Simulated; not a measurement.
Reactions of C$_{2}$H$_{8}$Al$_{2}$ (`C[CH2][AlH][AlH2]`).

Program: an electronic-structure code. Geometries: PBE0-D4/def2-TZVP. ΔE: electronic, gas phase. CBS: MP2 limit from def2 TZ/QZ plus the TZ coupled-cluster correction, frozen cores. This one scheme is used for every species. Functionals use def2-TZVPP. One conformer a species, not always the lowest. Close contacts that the SMILES don't draw, and that count in the energies: S···Al 2.54 Å in `[AlH2][O]CS`.

| reaction | ωB97X-V (eV) |
| --- | --- |
| `C[CH2][AlH][AlH2]` + `BBO` → `BB[O][AlH2]` + `C[CH2][AlH2]` | -1.41 |
| `C[CH2][AlH][AlH2]` + `[CH3][AlH][SiH3]` → `[CH3][Al]([AlH2])[SiH3]` + `C[CH2][AlH2]` | -0.01 |
| `C[CH2][AlH][AlH2]` + `N[SiH3]` → `[AlH2][NH][SiH3]` + `C[CH2][AlH2]` | -1.11 |
| `C[CH2][AlH][AlH2]` + `BOB[SiH3]` → `BOB[SiH2][AlH2]` + `C[CH2][AlH2]` | -0.16 |
| `C[CH2][AlH][AlH2]` + `OCS` → `[AlH2][O]CS` + `C[CH2][AlH2]` | -1.70 |

Problem. Give the CCSD(T)/CBS values in the same order. (Best estimate.)

Solution. The calculation gave: -1.41, -0.02, -1.12, -0.15, -1.69 eV.

Largest T1 diagnostic: 0.017, for `BOB[SiH2][AlH2]`.

Wall-clock times of runs on species here: PBE0-D4/def2-TZVP vibrational analysis (11 runs), 15 s to 4.2 min each. They ran on 2 to 4 threads of various AMD EPYC, Arm Neoverse and Intel Xeon processors (where recorded). Some shared hosts; development build.
